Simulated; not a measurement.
Program: an electronic-structure code. Geometries: PBE0-D4/def2-TZVP. ΔE: electronic, gas phase. CCSD(T)/CBS is the MP2 limit (def2-TZVPP, def2-QZVPP) plus CCSD(T) − MP2 in def2-TZVPP, frozen cores. DFT in def2-TZVPP. One conformer a species, not always the lowest.

Reaction (redistribution): `CO[Si](C)(O)Cl` + `[CH2]1[CH2][AlH]1` → `C[SiH](O)Cl` + `CO[CH]1[CH2][AlH]1`

| level | ΔE (kJ/mol) |
| --- | --- |
| PBE0-D4 | 190.4 |
| PBE | 176.5 |
| CCSD(T)/def2-TZVPP | 198.1 |
| HF/def2-QZVPP | 209.2 |

Problem. What does CCSD(T)/CBS give? (Best estimate.)

Solution. The program gave: +199.3 kJ/mol. The listed levels differ from it by -8.9, -22.8, -1.2, 9.9 kJ/mol.

Largest T1 diagnostic among the species: 0.012.

In def2-TZVPP, CCSD(T) changes the Hartree–Fock value by −10.6 kJ/mol (the triples alone add −3.2 kJ/mol) and MP2 changes it by −5.1 kJ/mol. From PBE to PBE0 (25 % exact exchange), in def2-TZVPP and without D4, ΔE moves by +11.2 kJ/mol.

CCSD(T)/CBS has its own doubt, a few kJ/mol and more with outer-core shells, so smaller differences from it don't rank the levels.

Wall-clock times of runs on species here: PBE0-D4/def2-TZVP vibrational analysis (2 runs), 68 s to 2.5 min each. They ran on 2 threads of Arm Neoverse V1 (where recorded). Some shared hosts; development build.
